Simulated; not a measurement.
`C[Se]CF` + `N=CB[SiH3]` → `C[Se]B[SiH3]` + `N=CCF`  (formal exchange of groups at the Se–C bond)

Program: an electronic-structure code. Geometries: PBE0-D4/def2-TZVP. ΔE: electronic, gas phase. CCSD(T)/CBS adds triple-zeta CCSD(T) − MP2 to the extrapolated MP2 energy (def2 sets, frozen cores). Functionals use def2-TZVPP. For Se outer-core shells are correlated without core-valence functions, which leaves a few kJ/mol of doubt a bond. Scalar relativity is left out up to krypton. One conformer a species, not always the lowest.

```
             level  ΔE (kJ/mol)
            PBE-D4       -136.0
SCS-MP2/def2-TZVPP       -133.2
```

Problem. What does CCSD(T)/CBS give? (An estimate is asked.)

Solution. The program gave: -136.4 kJ/mol. The listed levels differ from it by 0.4, 3.2 kJ/mol.

Largest T1 diagnostic among the species: 0.014.

In def2-TZVPP, CCSD(T) changes the Hartree–Fock value by −12.0 kJ/mol (the triples alone add −2.7 kJ/mol) and MP2 changes it by −14.8 kJ/mol. Leaving LDA and LC-ωPBE aside and taking each functional with its dispersion term where it has one, the values, not all of them listed here, spread over 15.7 kJ/mol, from PBE-QIDH to BLYP-D4. LDA lies −13.5 kJ/mol from PBE without D4.

CCSD(T)/CBS has its own doubt, a few kJ/mol and more with outer-core shells, so smaller differences from it don't rank the levels.

Wall-clock times of runs on species here (8 to 11 atoms): BLYP-D4/def2-TZVPP single point (4 runs), 1.7 to 4.6 s each; LC-wPBE/def2-TZVPP single point (4 runs), 2 to 5.5 s each; PBE0-D4/def2-TZVP relaxation (4 runs), 15 s to 2.4 min each; PBE0-D4/def2-TZVP vibrational analysis (4 runs), 74 s to 4 min each. They ran on 2 to 4 threads of various AMD EPYC and Arm Neoverse processors. The hosts were shared, and the program was a development build.
